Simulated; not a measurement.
# Nudged elastic band run: CH$_{4}$AlCl$_{2}$F

The input (input.yaml):

```yaml
crystal:
  periodic: [false, false, false]
  atoms:
    - { symbol: Al, position_ang: [0.015559, 0.023714, 0.026751] }
    - { symbol: F, position_ang: [0.026802, 0.160634, 1.722438] }
    - { symbol: Cl, position_ang: [1.829911, 0.604629, -0.870378] }
    - { symbol: C, position_ang: [-1.669596, -0.036743, -0.913852] }
    - { symbol: H, position_ang: [-2.419248, -0.625781, -0.362957] }
    - { symbol: H, position_ang: [-2.074756, 0.980767, -1.040975] }
    - { symbol: H, position_ang: [-1.559362, -0.472057, -1.919183] }
    - { symbol: Cl, position_ang: [0.433414, -2.461293, 0.725886] }
    - { symbol: H, position_ang: [0.360575, -1.688471, 1.78177] }
basis:
  gaussian: { orbitals: def2-SVP }
hamiltonian:
  xc: pbe0
neb:
  order_check: false
  images: 7
  f_tol: 0.05
  max_iterations: 60
  final_atoms:
    - { symbol: Al, position_ang: [0.09643952, -0.44881748, -0.20155854] }
    - { symbol: F, position_ang: [-0.013472, -0.10105781, 1.782406] }
    - { symbol: Cl, position_ang: [1.81675096, 0.62868341, -0.77116471] }
    - { symbol: C, position_ang: [-1.660352, -0.0833795, -0.91387063] }
    - { symbol: H, position_ang: [-2.4439681, -0.64693791, -0.38272886] }
    - { symbol: H, position_ang: [-1.90290983, 0.98994455, -0.84872892] }
    - { symbol: H, position_ang: [-1.71226215, -0.36534, -1.97865035] }
    - { symbol: Cl, position_ang: [0.54230083, -2.46927653, 0.50276154] }
    - { symbol: H, position_ang: [0.22077177, -1.01841973, 1.96103446] }
  initial_path:
    images:
      - { positions_ang: [[0.015559, 0.023714, 0.026751], [0.026802, 0.160634, 1.722438], [1.829911, 0.604629, -0.870378], [-1.669596, -0.036743, -0.913852], [-2.419248, -0.625781, -0.362957], [-2.074756, 0.980767, -1.040975], [-1.559362, -0.472057, -1.919183], [0.433414, -2.461293, 0.725886], [0.360575, -1.688471, 1.78177]] }
      - { positions_ang: [[0.00970645, 0.02030732, 0.02107397], [0.02094507, 0.11399077, 1.80275197], [1.85162185, 0.47114606, -0.93295091], [-1.68191347, -0.02972355, -0.92839903], [-2.37894683, -0.70801789, -0.46135368], [-2.1410166, 0.94870142, -0.94272117], [-1.55059274, -0.3376318, -1.95495852], [0.46953507, -2.42922891, 0.7337568], [0.3439602, -1.56414443, 1.81230058]] }
      - { positions_ang: [[0.00385391, 0.01690065, 0.01539695], [0.01508813, 0.06734753, 1.88306593], [1.87333269, 0.33766312, -0.99552382], [-1.69423094, -0.0227041, -0.94294606], [-2.33864566, -0.79025479, -0.55975037], [-2.2072772, 0.91663585, -0.84446735], [-1.54182348, -0.2032066, -1.99073404], [0.50565615, -2.39716481, 0.74162761], [0.32734539, -1.43981785, 1.84283115]] }
      - { positions_ang: [[-0.00199864, 0.01349397, 0.00971992], [0.0092312, 0.0207043, 1.9633799], [1.89504354, 0.20418018, -1.05809673], [-1.70654841, -0.01568464, -0.95749309], [-2.29834449, -0.87249168, -0.65814705], [-2.2735378, 0.88457027, -0.74621352], [-1.53305422, -0.0687814, -2.02650956], [0.54177722, -2.36510072, 0.74949841], [0.31073059, -1.31549128, 1.87336173]] }
      - { positions_ang: [[-0.00785118, 0.01008729, 0.00404289], [0.00337427, -0.02593894, 2.04369387], [1.91675439, 0.07069725, -1.12066964], [-1.71886588, -0.00866519, -0.97204012], [-2.25804332, -0.95472858, -0.75654374], [-2.3397984, 0.85250469, -0.6479597], [-1.52428496, 0.0656438, -2.06228508], [0.5778983, -2.33303662, 0.75736922], [0.29411579, -1.19116471, 1.9038923]] }
      - { positions_ang: [[0.01822149, -0.1046389, -0.04735747], [-0.0008373, -0.04471866, 1.9783719], [1.89175353, 0.21019379, -1.03329341], [-1.70423741, -0.02734377, -0.95749775], [-2.30452451, -0.87778091, -0.66309002], [-2.23057626, 0.88686466, -0.698152], [-1.57127926, -0.04210215, -2.0413764], [0.56899893, -2.3670966, 0.6937173], [0.27577978, -1.14797846, 1.91817784]] }
      - { positions_ang: [[0.04429417, -0.21936509, -0.09875783], [-0.00504887, -0.06349837, 1.91304994], [1.86675267, 0.34969033, -0.94591717], [-1.68960894, -0.04602235, -0.94295538], [-2.35100571, -0.80083324, -0.5696363], [-2.12135411, 0.92122462, -0.74834431], [-1.61827356, -0.1498481, -2.02046772], [0.56009956, -2.40115658, 0.63006538], [0.25744378, -1.10479222, 1.93246338]] }
      - { positions_ang: [[0.07036684, -0.33409129, -0.15015819], [-0.00926044, -0.08227809, 1.84772797], [1.84175182, 0.48918687, -0.85854094], [-1.67498047, -0.06470092, -0.928413], [-2.39748691, -0.72388558, -0.47618258], [-2.01213197, 0.95558458, -0.79853662], [-1.66526785, -0.25759405, -1.99955903], [0.5512002, -2.43521655, 0.56641346], [0.23910777, -1.06160597, 1.94674892]] }
      - { positions_ang: [[0.09643952, -0.44881748, -0.20155854], [-0.013472, -0.10105781, 1.782406], [1.81675096, 0.62868341, -0.77116471], [-1.660352, -0.0833795, -0.91387063], [-2.4439681, -0.64693791, -0.38272886], [-1.90290983, 0.98994455, -0.84872892], [-1.71226215, -0.36534, -1.97865035], [0.54230083, -2.46927653, 0.50276154], [0.22077177, -1.01841973, 1.96103446]] }
```

Command:

```bash
$ dft run input.yaml --threads 2 --pin off --max-ram 3072MiB --backend cpu --events-out ev --progress --plain --runs-dir out
```

Output, in part (warnings, iteration lines, the closing report on the highest movable image, with atoms numbered from 0):

```
NEB end point (image 0): max|allowed force component| = 1.386e-2 eV/Å (the criterion of neb.relax_end_points is 1.000e-2)
NEB end point (image 8): max|allowed force component| = 1.808e-2 eV/Å (the criterion of neb.relax_end_points is 1.000e-2)
NEB iter   1: max|band force component| = 2.136e0 eV/Å  barrier→ = 1.0337 eV  barrier← = 1.1515 eV  Δτ_max = 0.2000 Å  (232 SCF iters)
NEB iter   2: max|band force component| = 1.154e0 eV/Å  barrier→ = 0.2894 eV  barrier← = 0.4072 eV  Δτ_max = 0.2000 Å  (197 SCF iters)
NEB iter   3: max|band force component| = 6.246e-1 eV/Å  barrier→ = 0.1194 eV  barrier← = 0.2372 eV  Δτ_max = 0.1322 Å  (194 SCF iters)
NEB iter   4: max|band force component| = 5.309e-1 eV/Å  barrier→ = 0.0805 eV  barrier← = 0.1983 eV  Δτ_max = 0.1298 Å  (194 SCF iters)
NEB iter   5: max|band force component| = 3.473e-1 eV/Å  barrier→ = 0.0770 eV  barrier← = 0.1948 eV  CI = image 3  Δτ_max = 0.1137 Å  (192 SCF iters)
NEB iter   6: max|band force component| = 1.705e-1 eV/Å  barrier→ = 0.0783 eV  barrier← = 0.1961 eV  CI = image 3  Δτ_max = 0.1968 Å  (193 SCF iters)
NEB iter   7: max|band force component| = 5.159e-1 eV/Å  barrier→ = 0.0775 eV  barrier← = 0.1953 eV  CI = image 3  Δτ_max = 0.0998 Å  (190 SCF iters)
NEB iter   8: max|band force component| = 1.359e-1 eV/Å  barrier→ = 0.0768 eV  barrier← = 0.1947 eV  CI = image 3  Δτ_max = 0.1299 Å  (190 SCF iters)
NEB iter   9: max|band force component| = 1.764e-1 eV/Å  barrier→ = 0.0764 eV  barrier← = 0.1942 eV  CI = image 3  Δτ_max = 0.0659 Å  (192 SCF iters)
NEB iter  10: max|band force component| = 8.555e-2 eV/Å  barrier→ = 0.0761 eV  barrier← = 0.1939 eV  CI = image 3  Δτ_max = 0.1327 Å  (197 SCF iters)
NEB iter  11: max|band force component| = 5.679e-1 eV/Å  barrier→ = 0.0760 eV  barrier← = 0.1938 eV  CI = image 3  Δτ_max = 0.0655 Å  (195 SCF iters)
NEB iter  12: max|band force component| = 1.858e-1 eV/Å  barrier→ = 0.0759 eV  barrier← = 0.1937 eV  CI = image 3  Δτ_max = 0.1321 Å  (196 SCF iters)
NEB iter  13: max|band force component| = 2.960e-1 eV/Å  barrier→ = 0.0758 eV  barrier← = 0.1936 eV  CI = image 3  Δτ_max = 0.0592 Å  (186 SCF iters)
NEB iter  14: max|band force component| = 3.876e-1 eV/Å  barrier→ = 0.0758 eV  barrier← = 0.1936 eV  CI = image 3  Δτ_max = 0.0296 Å  (172 SCF iters)
NEB iter  15: max|band force component| = 7.904e-2 eV/Å  barrier→ = 0.0758 eV  barrier← = 0.1936 eV  CI = image 3  Δτ_max = 0.0270 Å  (163 SCF iters)
NEB iter  16: max|band force component| = 4.413e-2 eV/Å  barrier→ = 0.0758 eV  barrier← = 0.1936 eV  CI = image 3  Δτ_max = 0.0000 Å  (348 SCF iters)
Total energy: -35437.90665777 eV, -1302.3190489972 hartree
Atom 0 at     0.048170    -0.189171    -0.040300 Å, force     0.000674    -0.001600    -0.000448 eV/Å
Atom 1 at     0.026725    -0.078344     1.756155 Å, force    -0.000382     0.001509     0.000518 eV/Å
Atom 2 at     1.838865     0.619910    -0.789335 Å, force    -0.000534     0.000831    -0.000155 eV/Å
Atom 3 at    -1.668296    -0.054882    -0.908020 Å, force     0.000067     0.000816     0.000974 eV/Å
Atom 4 at    -2.443046    -0.620931    -0.367889 Å, force     0.000081     0.000382    -0.000033 eV/Å
Atom 5 at    -1.994806     0.996271    -0.966706 Å, force    -0.000173    -0.000029    -0.000635 eV/Å
Atom 6 at    -1.621144    -0.440844    -1.938734 Å, force     0.000226    -0.000366    -0.000122 eV/Å
Atom 7 at     0.477708    -2.417567     0.717541 Å, force    -0.000127    -0.000428    -0.000233 eV/Å
Atom 8 at     0.279122    -1.329045     1.686787 Å, force     0.000168    -0.001116     0.000134 eV/Å
Dipole moment:    -0.348117    -0.150899     0.061612 e Å
```

It converged. A vibrational analysis at the climbing image gives one clearly imaginary mode, 425i cm⁻¹: a first-order saddle point. The orbitals stay closed-shell, which can raise the energy where a bond breaks towards radicals; this wasn't checked here.

Final band (atoms are numbered from 1 in the order of the input):

```
image  path coordinate (Å)  energy (eV)  Cl8–H9 (Å)  F2–H9 (Å)
    0                 0.00        0.000        1.31       1.88
    1                 0.18        0.010        1.33       1.69
    2                 0.37        0.042        1.37       1.49
    3                 0.55        0.076        1.47       1.28
    4                 0.69        0.040        1.59       1.14
    5                 0.83       -0.036        1.74       1.04
    6                 0.97       -0.092        1.89       0.99
    7                 1.11       -0.115        2.02       0.97
    8                 1.25       -0.118        2.08       0.96
```

Time of the run: 4.9 min on 2 threads of Arm Neoverse V2, with other jobs on the host, peak memory 0.25 GiB.
